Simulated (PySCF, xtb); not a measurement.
Si(I)2(Me)(OH) (CH₄I₂OSi), SMILES C[Si](O)(I)I. Other conformers were not sampled.

Harmonic wavenumbers (cm⁻¹) from GFN2-xTB run with xtb 6.7.1 at its own minimum, in rising order: 72, 113, 129, 161, 173, 196, 219, 334, 448, 724, 760, 828, 834, 944, 1382, 1470, 1474, 3029, 3038, 3050, 3663.

### Question
What does PBE-D3(BJ)/def2-SVP run with PySCF give at its own minimum? (An estimate is asked for; the answer gives what the named calculation found.)

### Answer
80, 127, 153, 176, 181, 206, 295, 311, 394, 701, 746, 770, 831, 903, 1212, 1368, 1371, 2984, 3092, 3105, 3749. Paired by order, the mean absolute difference is 47 cm⁻¹ and the zero-point energies are 32.9 and 32.5 kcal/mol.
